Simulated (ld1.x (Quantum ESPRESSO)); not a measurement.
Th, TM: configuration errors across variants

```json
{
  "Element": "thorium",
  "Generator": "ld1.x (Quantum ESPRESSO) 7.5",
  "Type": "norm-conserving Troullier–Martins (Kleinman–Bylander form)",
  "Functional": "revPBE",
  "Relativity": "scalar-relativistic",
  "Frozen core": "[Xe] 4f14 5d10 6s2",
  "Valence charge": "10",
  "Reference configuration": "5f0 6p6 6d3 7s1 7p0",
  "Partial waves": "6p (bound): rc 2.65 bohr; 6d (bound): rc 4.00 bohr; 5f (bound, empty): rc 1.55 bohr; 7s (bound): rc 2.75 bohr",
  "Local potential": "the s channel",
  "Core correction": "none"
}
```

All-electron excitation energies from the reference (eV): (1) 5f0 6p6 6d2 7s2 7p0 -1.402; (2) 5f0 6p6 6d2 7s1 7p0 5.417; (3) 5f0 6p6 6d2 7s0 7p0 17.481; (4) 5f0 6p6 6d3 7s0 7p0 6.288; (5) 5f0 6p6 6d2 7s0 7p2 5.236; (6) 5f0 6p6 6d2 7s0 7p1 9.409; (7) 5f1 6p6 6d2 7s0 7p0 6.434.

Tests that are not counted but printed errors over 1 eV. “all radii scaled by about 0.79 (s 2.18, p 2.10, d 3.18, f 1.24 bohr)”: 5f0 6p6 6d2 7s2 7p0 (solver errors, printed error -18.9 eV).

A true bound ghost makes a file unfit for plane-wave use even where its test errors are small: the radial tests pick states by their node count and pass the ghost by. Where a test does run into it, the solver fails or the error is huge.

Errors AE − PS in meV (a dash: test not solved or not reliable):

| change | (1) | (2) | (3) | (4) | (5) | (6) | (7) | bound ghosts |
| --- | --- | --- | --- | --- | --- | --- | --- | --- |
| base | +9.8 | +18 | -5.9 | -3.8 | -503 | -368 | -97 | none |
| all radii scaled by about 0.79 (s 2.18, p 2.10, d 3.18, f 1.24 bohr) | – | -124 | +11 | +9.3 | -370 | -269 | – | s (extra level of the local part) |
| all radii scaled by about 1.15 (s 3.16, p 3.04, d 4.60, f 1.78 bohr) | -4.4 | +2.3 | -15 | -10 | -686 | -500 | -208 | none |
| all radii scaled by about 1.28 (s 3.52, p 3.38, d 5.12, f 1.98 bohr) | +1.5 | +7.8 | -16 | -16 | -708 | -515 | -244 | none |

Q: Give the same row for: all radii scaled by about 0.93 (s 2.54, p 2.46, d 3.70, f 1.44 bohr).

A: +144, +188, +41, +41, -391, -275, +34; bound ghosts: none.

Cost: 5 timed runs behind this took 2.8 to 3.7 s of wall time each (median 3 s), on one thread (processor not recorded).
